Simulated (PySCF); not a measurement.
Cd (SMILES [Cd]), singlet (core potentials on Cd).

Here is a job for PySCF.
```python
from pyscf import gto, scf, dft

mol = gto.M(
    atom='''
Cd    0.000000    0.000000    0.000000
''',
    basis='def2-sv(p)',
    ecp={'Cd': 'def2-sv(p)'},
    charge=0,
    spin=0,
    verbose=4,
)

mf = dft.RKS(mol)
mf.xc = 'pbe0'
mf.kernel()
mf.analyze()
```

### Question
What does this run give for the HOMO-LUMO gap and number of basis functions?

### Answer

```json
{
 "HOMO-LUMO gap": "5.91 eV",
 "number_of_basis_functions": "24"
}
```
